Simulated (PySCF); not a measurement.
Vertical excitations of a molecule C6H18OSi2 from PySCF with TDA-LC-ωPBE/def2-SVP, as energy in eV (oscillator strength): 8.96 (0.042), 9.17 (0.039), 9.30 (0.108), 9.46 (0.136), 9.62 (0.011), 9.67 (0.048). Lowest triplet (TDA): 8.48 eV. Coordinates come from a B3LYP-D3(BJ)/def2-SVP optimisation. Other conformers were not sampled.

**Question.** Pick the molecule that these values belong to.
A. C[Si](C)(C)O[Si](C)(C)C
B. CO[Si](C)(C)[Si](C)(C)C
C. C[SiH](C)CC[Si](C)(C)O
D. C[Si](C)(C)C[Si](C)(C)O

**Answer.** A, C[Si](C)(C)O[Si](C)(C)C
